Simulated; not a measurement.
Ds, configuration [Rn] 5f14 6d9 7s1 (a chosen configuration; the ground configuration is not known).

Calculated with a radial shooting solver on a logarithmic mesh with Libxc functionals: Dirac Kohn-Sham, BLYP, spin-unpolarised, spherical densities, point nucleus; open shells fill j = l - 1/2 first.

Energy parts (eV):
total: -1229859.43
kinetic: 1757571.77
electron-nucleus: -3409709.31
Hartree: 440836.49
exchange-correlation: -18558.38

Orbitals (lengths in bohr, moments of r in powers of bohr; r(max) is where P^2 peaks):
| orbital | occ. | eigenvalue (eV) | <r^2> | r(max) |
|---|---|---|---|---|
| 1s1/2 | 2 | -183501.7 | 0.0001481 | 0.005464 |
| 2s1/2 | 2 | -36954.30 | 0.002115 | 0.03564 |
| 2p1/2 | 2 | -35766.83 | 0.001384 | 0.02362 |
| 2p3/2 | 4 | -25931.45 | 0.002537 | 0.03534 |
| 3s1/2 | 2 | -9834.962 | 0.01398 | 0.1025 |
| 3p1/2 | 2 | -9309.919 | 0.01231 | 0.09373 |
| 3p3/2 | 4 | -6940.603 | 0.01831 | 0.1165 |
| 3d3/2 | 4 | -6199.007 | 0.01343 | 0.08817 |
| 3d5/2 | 6 | -5787.318 | 0.01495 | 0.09376 |
| 4s1/2 | 2 | -2771.746 | 0.06308 | 0.2273 |
| 4p1/2 | 2 | -2526.566 | 0.06164 | 0.2223 |
| 4p3/2 | 4 | -1856.745 | 0.08603 | 0.2641 |
| 4d3/2 | 4 | -1498.313 | 0.08195 | 0.2501 |
| 4d5/2 | 6 | -1388.733 | 0.08892 | 0.2609 |
| 4f5/2 | 6 | -917.6949 | 0.07674 | 0.2139 |
| 4f7/2 | 8 | -885.7155 | 0.07981 | 0.2185 |
| 5s1/2 | 2 | -699.5953 | 0.2462 | 0.4544 |
| 5p1/2 | 2 | -593.4507 | 0.2577 | 0.4604 |
| 5p3/2 | 4 | -404.7202 | 0.3573 | 0.5398 |
| 5d3/2 | 4 | -256.7020 | 0.4079 | 0.5598 |
| 5d5/2 | 6 | -229.8881 | 0.4440 | 0.5825 |
| 5f5/2 | 6 | -57.4001 | 0.6497 | 0.6350 |
| 5f7/2 | 8 | -52.0491 | 0.6834 | 0.6481 |
| 6s1/2 | 2 | -118.1049 | 1.058 | 0.9106 |
| 6p1/2 | 2 | -81.7445 | 1.238 | 0.9635 |
| 6p3/2 | 4 | -45.0122 | 1.898 | 1.165 |
| 6d3/2 | 4 | -7.0626 | 4.038 | 1.445 |
| 6d5/2 | 5 | -4.6754 | 5.043 | 1.546 |
| 7s1/2 | 1 | -8.0442 | 8.041 | 2.220 |
| 7p1/2 | 0 | -2.2950 | 16.26 | 2.819 |

The highest occupied level is 6d5/2 at -4.675 eV. The density falls to 0.001 e/bohr^3 at r = 4.48 bohr. Summed over all electrons, <r^2> = 80.53 bohr^2, which gives a Langevin (diamagnetic) susceptibility term of -63.8 x 10^-6 cm^3/mol.

The calculation behind this took 0.48 s on one thread (processor not recorded).
